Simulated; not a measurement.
Results of a calculation; reference values are marked as such.
The copernicium ion Cn0.5+, 111.5 electrons, occupied as [Hg] 5f14 6p5.5 6d10 7s2 (fractional occupations, a model configuration). Code: a radial shooting solver on a logarithmic mesh with Libxc functionals. Model: scalar-relativistic Kohn-Sham, SCAN, spin-unpolarised, spherical densities, finite nucleus; meta-GGA in the generalised Kohn-Sham scheme; Fermi nuclear charge, rms radius 6.07 fm (estimated from 0.836 A^(1/3) + 0.57 fm).

Normalised radial functions P(r) = r R(r), r in bohr:

| r | 5d | 6p | 6d |
|---|---|---|---|
| 0.001131 | 0.0001 | 0.0073 | 0.0000 |
| 0.001546 | 0.0003 | 0.0117 | 0.0001 |
| 0.002095 | 0.0006 | 0.0184 | 0.0002 |
| 0.002862 | 0.0013 | 0.0290 | 0.0004 |
| 0.00391 | 0.0028 | 0.0451 | 0.0009 |
| 0.005299 | 0.0061 | 0.0681 | 0.0020 |
| 0.007239 | 0.0133 | 0.1011 | 0.0044 |
| 0.00989 | 0.0283 | 0.1437 | 0.0094 |
| 0.0134 | 0.0578 | 0.1900 | 0.0191 |
| 0.01831 | 0.1152 | 0.2279 | 0.0381 |
| 0.02502 | 0.2155 | 0.2279 | 0.0712 |
| 0.0339 | 0.3635 | 0.1550 | 0.1200 |
| 0.04632 | 0.5448 | -0.0144 | 0.1794 |
| 0.06328 | 0.6613 | -0.2257 | 0.2164 |
| 0.08576 | 0.5433 | -0.3144 | 0.1745 |
| 0.1172 | 0.0493 | -0.1121 | 0.0081 |
| 0.1601 | -0.6407 | 0.2911 | -0.2168 |
| 0.2169 | -0.8971 | 0.4095 | -0.2813 |
| 0.2963 | -0.2125 | -0.0711 | -0.0218 |
| 0.4049 | 0.9851 | -0.5987 | 0.3566 |
| 0.5487 | 1.5486 | -0.3116 | 0.3718 |
| 0.7496 | 1.1357 | 0.6067 | -0.1139 |
| 1.024 | 0.4599 | 1.1221 | -0.6755 |
| 1.388 | 0.1055 | 0.8855 | -0.8746 |
| 1.896 | 0.0115 | 0.3969 | -0.7102 |
| 2.59 | 0.0005 | 0.1034 | -0.4159 |
| 3.511 | 0.0000 | 0.0164 | -0.1832 |
| 4.796 | 0.0000 | 0.0011 | -0.0539 |
| 6.552 | 0.0000 | 0.0000 | -0.0096 |

5d: eigenvalue -282.11 eV, 2 radial nodes at r = 0.120, 0.314 bohr, <r> = 0.591 bohr, 90 % of the charge inside 0.850 bohr. 6p: eigenvalue -67.514 eV, 4 radial nodes at r = 0.0453, 0.128, 0.287, 0.615 bohr, <r> = 1.16 bohr, 90 % of the charge inside 1.66 bohr. 6d: eigenvalue -13.785 eV, 3 radial nodes at r = 0.118, 0.301, 0.707 bohr, <r> = 1.70 bohr, 90 % of the charge inside 2.57 bohr.

The calculation behind this took 0.18 s (wall time) on one thread (processor not recorded).
